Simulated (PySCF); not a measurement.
**How methods differ on the ionisation energy of U⁹⁰⁺**

U⁹⁰⁺ 1s2 → U⁹¹⁺ 1s1 [1s1/2^1, M_J = 1/2], as a difference of total energies. Calculation: PySCF 2.14, in an even-tempered Gaussian basis (14 s from 380 bohr⁻², ratio 2.4; 12 p from 490 bohr⁻², ratio 2.4; 3 d from 1500 bohr⁻², ratio 2.6; 3 f from 2300 bohr⁻², ratio 2.6); the two-component X2C-1e Hamiltonian. Correlated levels: nothing frozen; the 26 highest virtual spinors dropped. "Screened" scales the spin-orbit matrix elements by Boettger's factors to mimic the two-electron term; Breit and QED terms are absent.

```tsv
method	ionisation energy (eV)
GHF (screened spin-orbit)	129979.0
GMP2 (screened spin-orbit)	129981.7
GHF (bare spin-orbit)	129979.0
GMP2 (bare spin-orbit)	129981.7
```

Question: How much does correlation contribute at GMP2 (bare spin-orbit)?

Answer: 129981.7 − (129979.0) = 2.7 eV, measured against GHF (bare spin-orbit).

For this ion Breit and QED terms and the two-electron picture change, all absent here, outweigh the correlation shift from GHF to GMP2.

For comparison: 129569.9 ± 0.7 eV (theoretical estimate listed by NIST; NIST Atomic Spectra Database, ionization energies).
